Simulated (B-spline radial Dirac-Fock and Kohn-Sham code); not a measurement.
## Form factor and incoherent scattering function of Tm²⁴⁺

System: Tm²⁴⁺, configuration [Kr] 4d9.

Calculated with a radial finite-basis atomic code, using relativistic Hartree-Fock (Dirac-Fock) wave functions, averaged over the configuration. f₀ is the Fourier transform of the spherical electron density, S the Waller-Hartree incoherent function, and s = sin θ/λ.

```tsv
s (Å⁻¹)	f₀	S
0	45.000	0.000
0.09	44.662	0.281
0.11	44.497	0.417
0.13	44.300	0.579
0.16	43.947	0.868
0.19	43.526	1.207
0.23	42.868	1.732
0.28	41.902	2.489
0.34	40.557	3.514
0.41	38.786	4.819
0.49	36.576	6.387
0.59	33.680	8.365
0.72	29.956	10.851
0.87	26.060	13.529
1.05	22.256	16.477
1.27	18.916	19.709
1.53	16.302	22.954
1.85	13.995	26.094
2.24	11.542	28.971
2.7	8.989	31.576
3.27	6.752	34.083
3.95	5.332	36.362
4.77	4.466	38.412
```

f₀ starts at the number of electrons, 45, and has fallen to half at s ≈ 1.04 Å⁻¹. The sum of ⟨r²⟩ over the electrons is 5.695 bohr².
